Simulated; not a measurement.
The same redistribution along the group Mg, Zn, Cd.

Program: an electronic-structure code. Geometries: PBE0-D4/def2-TZVP. ΔE: electronic, gas phase. CCSD(T)/CBS is the MP2 limit (def2-TZVPP, def2-QZVPP) plus CCSD(T) − MP2 in def2-TZVPP, frozen cores. def2 core potentials past Kr. For Br, Cd, Mg outer-core shells are correlated without core-valence functions, which leaves a few kJ/mol of doubt a bond. Scalar relativity is left out up to krypton. Each species was taken in one conformer, which may not be the lowest.

Q: Order these by ΔE at CCSD(T)/CBS, lowest first. (Estimate.)
A. `[CH3][Zn][Br]` + `O[Si@H](F)N[Si@H](O)Cl` → `[Cl][Zn][Br]` + `C[Si@H](O)N[Si@@H](O)F`
B. `[CH3][Cd][Br]` + `O[Si@H](F)N[Si@H](O)Cl` → `[Cl][Cd][Br]` + `C[Si@H](O)N[Si@@H](O)F`
C. `[CH3][Mg][Br]` + `O[Si@H](F)N[Si@H](O)Cl` → `[Cl][Mg][Br]` + `C[Si@H](O)N[Si@@H](O)F`

A: C (-23.0 kcal/mol), A (-7.1 kcal/mol), B (-4.8 kcal/mol).

Largest T1 diagnostic: 0.011, for `[Cl][Cd][Br]`.

Wall-clock times of runs on species here: PBE0-D4/def2-TZVP vibrational analysis (6 runs), 22 s to 1.8 min each. They ran on 2 to 4 threads of Arm Neoverse V1 or Arm Neoverse V2 (where recorded). Some shared hosts; development build.
